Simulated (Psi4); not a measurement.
C₂H₉AlS (SMILES S.[CH3][AlH][CH3]), singlet, at a GFN2-xTB geometry (such geometries of metal compounds can be far from the true shape).

Here is a job for Psi4.
```
memory 2 GB

molecule mol {
0 1
  Al    0.853307    0.170104   -0.244521
  H     1.556468   -1.164593   -0.652497
  C     1.225048    0.910943    1.566257
  H     1.996498    1.689682    1.551374
  H     1.599810    0.132023    2.242639
  H     0.358856    1.359367    2.069882
  C    -0.016161    1.147936   -1.762825
  H     0.693700    1.870961   -2.181880
  H    -0.912927    1.733956   -1.520068
  H    -0.292380    0.496756   -2.603677
  S    -1.253015   -1.178421    0.390170
  H    -2.061956   -0.176466    0.059790
  H    -1.236151   -1.651577   -0.850107
}

set basis sto-3g
set reference rhf
set freeze_core true

energy('mp2')
print_variables()
```

Q: Give the MP2 correlation energy at the level MP2/STO-3G in Psi4.

A: -0.1667 Eh

Q: Estimate the nuclear repulsion energy that MP2/STO-3G returns for this input.

A: 206.6131 Eh

Q: What is the computed total energy (MP2/STO-3G)?

A: -712.4246 Eh

Q: Estimate the number of basis functions that MP2/STO-3G returns for this input.

A: 37
